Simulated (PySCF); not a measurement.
Species: NbCp2(CN)2, C12H10N2Nb (doublet state).
Bonds: Nb1–C2, Nb1–C3, Nb1–C4, Nb1–C5, Nb1–C6, Nb1–C12, Nb1–C13, Nb1–C14, Nb1–C15, Nb1–C16, Nb1–C22, Nb1–C24, C2–C3, C2–C6, C3–C4, C4–C5, C5–C6, C12–C13, C12–C16, C13–C14, C14–C15, C15–C16, C22–N23, C24–N25. Hydrogens: H7 on C2; H8 on C3; H9 on C4; H10 on C5; H11 on C6; H17 on C12; H18 on C13; H19 on C14; H20 on C15; H21 on C16.

Theory: PBE0-D3(BJ)/def2-SVP geometry optimisation, gas phase, def2 core potentials past Kr in PySCF 2.14.0.

(1) Give the optimised bond lengths and angles.

## Answers

(1) 
| bond | length (Å) |
| --- | --- |
| Nb1–C2 | 2.361 |
| Nb1–C3, Nb1–C14 | 2.379 |
| Nb1–C4, Nb1–C15 | 2.415 |
| Nb1–C5 | 2.433 |
| Nb1–C6, Nb1–C12, Nb1–C13 | 2.391 |
| Nb1–C16 | 2.404 |
| Nb1–C22, Nb1–C24 | 2.148 |
| C2–C3 and 5 like bonds | 1.416 |
| C2–C6 and 3 like bonds | 1.424 |
| C2–H7 and 9 like bonds | 1.089 |
| C22–N23, C24–N25 | 1.167 |

Bonds in one row agree within 0.01 Å and their mean is given. A selection of angles:
| angle | degrees |
| --- | --- |
| C2–Nb1–C3 | 34.9 |
| C2–Nb1–C4 | 57.4 |
| C2–Nb1–C12 | 83.8 |
| C2–Nb1–C13 | 114.4 |
| C2–Nb1–C14 | 139.7 |
| C2–Nb1–C15 | 116.8 |
| C2–Nb1–C16 | 85.3 |
| C2–Nb1–C22 | 120.4 |
| C2–Nb1–C24 | 127.3 |
| C3–Nb1–C12 | 112.0 |
| C3–Nb1–C13 | 146.1 |
| C3–Nb1–C14 | 149.7 |
| C3–Nb1–C15 | 115.3 |
| C3–Nb1–C16 | 97.3 |
| C3–Nb1–C22 | 85.8 |
| C4–Nb1–C5 | 33.9 |
| C4–Nb1–C12 | 141.1 |
| C4–Nb1–C13 | 162.0 |
| C4–Nb1–C16 | 131.6 |
| C4–Nb1–C22 | 76.0 |
| C4–Nb1–C24 | 93.8 |
| C5–Nb1–C12 | 123.6 |
| C5–Nb1–C13 | 128.2 |
| C5–Nb1–C14 | 153.1 |
| C5–Nb1–C15 | 172.5 |
| C5–Nb1–C22 | 102.5 |
| C5–Nb1–C24 | 74.4 |
| C6–Nb1–C12 | 90.5 |
| C6–Nb1–C13 | 106.4 |
| C6–Nb1–C15 | 143.3 |
| C6–Nb1–C16 | 109.4 |
| C6–Nb1–C22 | 133.0 |
| C12–Nb1–C24 | 110.1 |
| C13–Nb1–C24 | 78.9 |
| C15–Nb1–C24 | 112.9 |
| C16–Nb1–C22 | 103.5 |
| C16–Nb1–C24 | 134.6 |
| C22–Nb1–C24 | 87.0 |
| Nb1–C2–C3 | 73.1 |
| C3–C2–C6 | 108.2 |
| Nb1–C3–C2 | 72.0 |
| Nb1–C6–C5 | 74.6 |
| Nb1–C22–N23 | 177.0 |

Torsions: C2–Nb1–C4–C3 -38° (synclinal); C2–Nb1–C5–C4 -79° (synclinal); C2–Nb1–C12–C13 -154° (antiperiplanar); C2–Nb1–C13–C12 29° (synperiplanar); C2–Nb1–C14–C13 -54° (synclinal); C2–Nb1–C15–C14 -141° (anticlinal); C2–Nb1–C16–C12 -86° (synclinal). The mirror-image conformer, all signs reversed, is as good.

The C–Nb distances run from 2.148 Å (Nb1–C22) to 2.433 Å (Nb1–C5), a spread of 0.285 Å. Nb1 (niobium bonded to 12 C) has angles from 33.9° to 172.5°.

Point group: C1 (no symmetry element, even within 0.4 Å). Not checked by PBE0-D3(BJ)/def2-SVP frequencies. ⟨S²⟩ = 0.760 (exact for a doublet: 0.75). The optimiser warned: forces and energy converged, displacements not (flat surface).

The run took 68 min on one thread, Arm Neoverse V2 (aarch64), no GPU, shared host with 96 logical CPUs at a one-minute load of 24, and the process peaked at 2.2 GiB of memory. That covers the optimisation of the geometry.
